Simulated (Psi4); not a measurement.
CH4N (SMILES [CH2]N), doublet, at a GFN2-xTB geometry.

Here is a job for Psi4.
```
memory 2 GB

molecule {
0 2
  C     0.11969841    0.72071728   -0.00763830
  N    -0.08484190   -0.65766184    0.00683957
  H    -0.51938453   -1.00090422    0.85240262
  H    -0.52837018   -1.01721263   -0.82720202
  H     0.46666690    1.15768540    0.90941225
  H     0.45679066    1.13976065   -0.93666007
}

set basis def2-svp
set reference uhf

energy('mp2')
print_variables()
```

**Question.** What does this run give for the SCF-reference <S^2>, number of basis functions, nuclear repulsion energy, MP2 correlation energy?

**Answer.** 
```yaml
SCF-reference <S^2>: 0.760
number_of_basis_functions: 48
nuclear_repulsion_energy: 37.2573 Eh
MP2 correlation energy: -0.3009 Eh
```

These values belong to the state on which the SCF converged, which isn't shown to be the lowest.
